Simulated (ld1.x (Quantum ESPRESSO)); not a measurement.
## PBEsol ultrasoft dataset for carbon (C), non-relativistic all-electron reference.

| Quantity | Value |
| --- | --- |
| Element | carbon (C) |
| Generator | ld1.x (Quantum ESPRESSO) 7.5 |
| Type | ultrasoft |
| Functional | PBEsol |
| Relativity | non-relativistic |
| Frozen core | [He] |
| Valence charge | 4 |
| Reference configuration | 2s1.75 2p2.25 |
| Partial waves | 2s (bound): rcut 0.80, rcutus 0.95 bohr; 2s channel at -0.6 Ry: rcut 0.80, rcutus 0.95 bohr; 2p (bound): rcut 1.40, rcutus 1.90 bohr; 2p channel at 1.75 Ry: rcut 1.40, rcutus 1.90 bohr; 3d channel at 0.45 Ry: rcut 1.00, rcutus 1.35 bohr; 3d channel at 1.8 Ry: rcut 1.00, rcutus 1.35 bohr |
| Local potential | all-electron potential smoothed inside 1.05 bohr (lloc = -1) |
| Core correction | a·sin(br)/r model core inside 0.45 bohr |
| Augmentation charge | PSQ, inside the norm-conserving radii |

All-electron outer shells of the reference configuration (PBEsol, non-relativistic, ld1.x):

| shell | level (eV) | outermost node (bohr) | outermost maximum (bohr) |
| --- | --- | --- | --- |
| 2s | -13.76 | 0.38 | 1.22 |
| 2p | -5.35 | – | 1.20 |

Problem. Is the overlap operator S = 1 + Σ q|β⟩⟨β| positive definite (Bessel basis up to 400 Ry)?

Solution. No: its lowest eigenvalue is -0.707, in the d channel, so the generalised eigenproblem breaks down once the basis is large enough.

Problem. Tests: 2s2 2p2; 2s2 2p1; 2s2 2p0; 2s1 2p0; 2s2 2p1.5; 2s0 2p4; 2s1 2p3. Which has the largest error in its energy relative to the reference configuration, and how large is it?

Solution. 2s1 2p0, with +71 meV (all-electron minus pseudo) on +80.66 eV.

The ghost test of this file was not conclusive. Its overlap operator is not positive definite in a basis up to 400 Ry (lowest eigenvalue d -0.71), so the file is unfit for use: the generalised eigenproblem breaks down once the basis is large enough, and its test numbers describe a broken file.

Time and hardware: the run behind this took 1.5 s of wall time on one thread (processor not recorded).
